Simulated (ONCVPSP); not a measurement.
# What the settings do to the ONCV potential of Cf

Base potential:

ONCVPSP 4.0.1 input, shortened (lines: element, Z, core and valence counts, functional; n l f; lmax; l rc ep ncon nbas qcut; lloc lpopt rc5 dvloc0; l nproj debl; icmod fcfact rcfact), LDA (Perdew-Wang 92), scalar-relativistic:

```
  Cf 98.00   13    5  -001012      upf
    1    0    2.00
    2    0    2.00
    2    1    6.00
    3    0    2.00
    3    1    6.00
    3    2   10.00
    4    0    2.00
    4    1    6.00
    4    2   10.00
    4    3   14.00
    5    0    2.00
    5    1    6.00
    5    2   10.00
    5    3    9.00
    6    0    2.00
    6    1    6.00
    6    2    1.00
    7    0    2.00
    3
    0    2.25    0.00    5    9    6.60
    1    1.55    0.00    4    7    4.30
    2    3.85    0.00    5    9    4.80
    3    1.60    0.00    3    8   12.20
    4    3    1.55    3.00
    0    2    2.20
    1    2    0.60
    2    2    1.00
    3    1    2.20
    2    0.65    1.05
```

In the p channel the program set the typed energies aside and used -1.002, 0.250 Ha.

All-electron outer shells of the reference configuration (LDA (PZ), scalar-relativistic, ld1.x):

```csv
shell,level (eV),outermost node (bohr),outermost maximum (bohr)
5d,-131.64,0.39,0.71
6s,-60.36,0.69,1.18
6p,-27.27,0.79,1.42
5f,-8.42,0.38,0.86
7s,-4.88,1.54,3.13
6d,-1.99,0.94,2.20
```

Cutoffs, loose and tight: the cutoffs (Ha) at which the residual kinetic energy of the hardest occupied pseudo-wave falls to 1 and 0.1 mHa per electron. They do not see the model core or the augmentation charge, which bear on the density cutoff. Test errors are all-electron minus pseudo excitation energies from the reference, over the configurations 5f10 6s2 6p6 6d0 7s2; 5f10 6s2 6p6 6d0 7s1; 5f10 6s2 6p6 6d0 7s0; 5f10 6s2 6p5 6d0 7s2. A dash means not determined; rows that change the core or the reference have their own tests.

| change | outcome | cutoff, loose | cutoff, tight | bound ghosts | GHOST(+) flags above zero | largest test error (meV) |
| --- | --- | --- | --- | --- | --- | --- |
| base | generated, projector energies reset by the program | 52 Ha | 62 Ha | none | none | -182 |
| d: rc 3.5 | generated, projector energies reset by the program | 52 Ha | 62 Ha | none | none | -181 |
| d: debl 2.9 | generated, projector energies reset by the program | 52 Ha | 62 Ha | none | none | -182 |
| s: qcut 6.7; p: qcut 4.4; d: qcut 4.9; f: qcut 12.4 | generated, projector energies reset by the program | 53 Ha | 62 Ha | none | none | -187 |
| s: nproj 4 | generated, projector energies reset by the program | 52 Ha | 62 Ha | none | s | -183 |
| local potential polynomial inside 1.50 bohr (lpopt 4, dvloc0 0 Ha) | generated, projector energies reset by the program | 52 Ha | 62 Ha | none | s | -174 |
| local potential polynomial inside 1.55 bohr (lpopt 3, dvloc0 6 Ha) | generated, projector energies reset by the program | 52 Ha | 62 Ha | none | p | -188 |
| f: ncon 5, nbas 10 | generated, projector energies reset by the program | 55 Ha | 62 Ha | none | none | -199 |
| s: nbas 10 | generated, projector energies reset by the program | 52 Ha | 62 Ha | none | none | -182 |
| functional PW91 | generated, projector energies reset by the program | 52 Ha | 62 Ha | none | none | -189 |
| p: qcut 4.2 | generated, projector energies reset by the program | 53 Ha | 62 Ha | none | none | -181 |

Question: What comes out with this change to the base: p: rc 2.1?

Answer: outcome: generated, projector energies reset by the program; cutoff, loose: 52 Ha; cutoff, tight: 59 Ha; bound ghosts: none; GHOST(+) flags above zero: none; largest test error (meV): -85.

Question: What comes out with this change to the base: all radii but the core radius scaled by about 0.95 (s 2.14, p 1.48, d 3.66, f 1.52 bohr); local potential polynomial inside 1.48 bohr (lpopt 3, dvloc0 3 Ha)?

Answer: outcome: generated, projector energies reset by the program; cutoff, loose: 56 Ha; cutoff, tight: 67 Ha; bound ghosts: none; GHOST(+) flags above zero: s, p; largest test error (meV): -195.

Timing: 12 timed runs behind this took 5.9 to 7 s of wall time each (median 6 s), on one thread (processor not recorded).
